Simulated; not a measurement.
Program: an electronic-structure code. Geometries: PBE0-D4/def2-TZVP. ΔE: electronic, gas phase. CBS: MP2 limit from def2 TZ/QZ plus the TZ coupled-cluster correction, frozen cores. DFT in def2-TZVPP. B3LYP here is the variant with VWN-RPA as its local correlation; programs differ in this. For Ga outer-core shells are correlated without core-valence functions, which leaves a few kJ/mol of doubt a bond. Scalar relativity is left out up to krypton. Each species was taken in one conformer, which may not be the lowest.

Reaction (redistribution): `[SH][GaH][Cl]` + `FB1CC1[SiH3]` → `[SiH3][GaH][SH]` + `FB1CC1Cl`

```
             level  ΔE (kJ/mol)  difference from CCSD(T)/CBS
            PBE-D4        165.4                        -21.2
          B3LYP-D4        179.9                         -6.7
           ωB97X-V        185.0                         -1.6
           ωB97M-V        187.9                          1.3
            B2PLYP        187.4                          0.8
               PBE        165.0                        -21.6
            r2SCAN        184.5                         -2.1
             B3LYP        179.2                         -7.4
     HF/def2-TZVPP        206.8                         20.2
    MP2/def2-TZVPP        198.5                         11.9
SCS-MP2/def2-TZVPP        195.8                          9.2
CCSD(T)/def2-TZVPP        187.7                          1.1
    MP2/def2-QZVPP        197.9                         11.3
      HF/CBS(def2)        207.0                         20.4
     MP2/CBS(def2)        197.4                         10.8
    CCSD/CBS(def2)        188.9                          2.3
       CCSD(T)/CBS        186.6                            0
```

Largest T1 diagnostic among the species: 0.014.

From PBE to PBE0 (25 % exact exchange), in def2-TZVPP and without D4, ΔE moves by +11.5 kJ/mol. In def2-TZVPP, CCSD(T) changes the Hartree–Fock value by −19.1 kJ/mol (the triples alone add −2.3 kJ/mol) and MP2 changes it by −8.3 kJ/mol.

CCSD(T)/CBS has its own doubt, a few kJ/mol and more with outer-core shells, so smaller differences from it don't rank the levels.

Wall-clock times of runs on species here (5 to 11 atoms): PBE-D4/def2-TZVPP single point (4 runs), 1.8 to 3.2 s each on 2 to 4 threads; B3LYP-D4/def2-TZVPP single point (4 runs), 3.8 to 6 s each on 2 to 4 threads; wB97X-V/def2-TZVPP single point (4 runs), 6 to 11 s each on 2 to 4 threads; wB97M-V/def2-TZVPP single point (4 runs), 9 to 15 s each on 2 to 4 threads; PBE0-D4/def2-TZVP relaxation (4 runs), 18 to 70 s each on 2 to 4 threads; PBE0-D4/def2-TZVP vibrational analysis (3 runs), 86 s to 2.5 min each on 2 threads. They ran on various Arm Neoverse and Intel Xeon processors (where recorded). Some hosts were shared, so the times are rough. The program was a development build.
